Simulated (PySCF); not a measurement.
Substituent effects on chemical shifts

Parent skeleton `[CH2:1]=[C:2]([CH2:3][CH2:4][F:5])[SiH2:6][OH:7]`; one hydrogen on atom 1 is replaced by X. Hydrogens on one atom are averaged.

How the numbers were obtained: σ from GIAO-PBE0/pcSseg-1, geometry from GFN2-xTB, in PySCF (averaged over atoms made equivalent by symmetry, fast rotation or ring inversion, relativity neglected, in vacuum, one conformer).

Chemical shifts δ = σref − σ; TMS for $^{13}$C (σref 186.93), $^{29}$Si (σref 349.16), $^{1}$H (σref 31.72); $^{19}$F (σref 170.95) vs CFCl3; H2O for $^{17}$O (σref 336.08), all at this level.

Parent (X = H): C1 137.3, C2 160.1, C3 45.6, C4 92.0, F5 -243.8, Si6 -21.3, O7 21.9, H(C1) 5.98, H(C3) 2.57 ppm. Effects are Δδ = δ(X) − δ(H), positive for deshielding.

Q: Order these by the shift of H(C3), most shielded first.
A. X = OSiH3
B. X = cPr
C. X = isopropenyl

A: A (-0.28 ppm), B (-0.14 ppm), C (+0.35 ppm).

Q: Order these by the shift of H(C1), most shielded first.
A. X = cPr
B. X = OSiH3
C. X = CH2F
D. X = isopropenyl

A: A (-0.29 ppm), D (+0.30 ppm), C (+0.52 ppm), B (+0.85 ppm).

Q: Order these by the shift of C3, most shielded first.
A. X = CH2SiH3
B. X = CH2F
C. X = OSiH3

A: B (-10.7 ppm), C (-7.5 ppm), A (-0.7 ppm).

Unscaled 19F shifts against computed CFCl3 carry errors that often reach 10 to 50 ppm. Experimental scales use liquid or dissolved standards, which lie at an offset from isolated H2O (liquid H2O: subtract about 36 ppm).

Timing: 6 timed runs behind this (PBE0/pcSseg-1 NMR shielding; inputs of 16 to 23 atoms) took 28 to 58 s of wall time each (median 46 s), on one thread of Arm Neoverse V1. The hosts were shared with other jobs, which can slow a run.
